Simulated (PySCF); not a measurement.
**[Ta(H2CO)4]3+: one run**

[Ta(H2CO)4]3+ (singlet). PySCF 2.14.0, RKS PBE0, Ta def2-SVP with ECP60, O def2-SVP, C def2-SVP, H def2-SVP; non-relativistic Hamiltonian with scalar-relativistic core potentials where named; density fitting; no spin-orbit coupling. Purpose: singlet excitations, Tamm-Dancoff PBE0.

```python
mol = gto.M(atom='''
Ta    -0.00000     0.00000     0.00000
O      1.19543     1.09641     1.10342
C      1.93335     1.76992     1.87290
H      1.99923     1.49690     2.94148
H      2.50310     2.62060     1.45697
O     -1.19543    -1.09641     1.10342
C     -1.93335    -1.76992     1.87290
H     -1.99923    -1.49690     2.94148
H     -2.50310    -2.62060     1.45697
O      1.19543    -1.09641    -1.10342
C      1.93335    -1.76992    -1.87290
H      2.50310    -2.62060    -1.45697
H      1.99923    -1.49690    -2.94148
O     -1.19543     1.09641    -1.10342
C     -1.93335     1.76992    -1.87290
H     -2.50310     2.62060    -1.45697
H     -1.99923     1.49690    -2.94148''',
    basis={'Ta': 'def2-SVP', 'O': 'def2-SVP', 'C': 'def2-SVP', 'H': 'def2-SVP'},
    ecp={'Ta': 'def2-SVP'},
    charge=3, spin=0)
mf = dft.RKS(mol, xc='PBE0')
mf.grids.atom_grid = (50, 194)
mf = mf.density_fit()  # fitting sets: Ta def2-universal-JKFIT, O def2-universal-JKFIT, C def2-universal-JKFIT, H def2-universal-JKFIT
mf.conv_tol = 1e-08; mf.max_cycle = 55
mf.kernel(dm0)  # dm0: converged density of the relaxed state
td = mf.TDA(); td.nstates = 8; td.kernel()
```

Run from Python with OMP_NUM_THREADS=4; the lines above give its settings. Where DIIS fails, smearing, a level shift and second-order steps follow.
It took 88 s on 4 threads of Intel(R) Xeon(R) 6975P-C (Granite Rapids) (shared host), from an already converged density.

Problem. Where do the frontier levels lie, over both spins?

Solution. HOMO -18.15 eV, LUMO -15.64 eV. 

Problem. What are the Mulliken charges and spins?

Solution. 
| atom | charge (e) | spin (e) |
| --- | --- | --- |
| Ta1 | 1.582 | 0.000 |
| O2 | -0.355 | 0.000 |
| C3 | 0.282 | 0.000 |
| H4 | 0.211 | 0.000 |
| H5 | 0.216 | 0.000 |
| O6 | -0.355 | 0.000 |
| C7 | 0.282 | 0.000 |
| H8 | 0.211 | 0.000 |
| H9 | 0.216 | 0.000 |
| O10 | -0.355 | 0.000 |
| C11 | 0.282 | 0.000 |
| H12 | 0.216 | 0.000 |
| H13 | 0.211 | 0.000 |
| O14 | -0.355 | 0.000 |
| C15 | 0.282 | 0.000 |
| H16 | 0.216 | 0.000 |
| H17 | 0.211 | 0.000 |

Problem. Which singlet excitations follow (Tamm-Dancoff, 8 states)?

Solution. 
```json
{"state": "1", "eV": "1.45", "oscillator strength": "0.0000"}
{"state": "2", "eV": "1.69", "oscillator strength": "0.0791"}
{"state": "3", "eV": "2.33", "oscillator strength": "0.0957"}
{"state": "4", "eV": "2.66", "oscillator strength": "0.0113"}
{"state": "5", "eV": "3.40", "oscillator strength": "0.3552"}
{"state": "6", "eV": "3.73", "oscillator strength": "0.2220"}
{"state": "7", "eV": "3.92", "oscillator strength": "0.2649"}
{"state": "8", "eV": "4.27", "oscillator strength": "0.0000"}
```
Functionals without range separation put charge-transfer states too low; the basis has no diffuse functions.

The geometry was relaxed with B3LYP (Ta def2-SVP with ECP60, O def2-SVP, C def2-SVP, H def2-SVP).
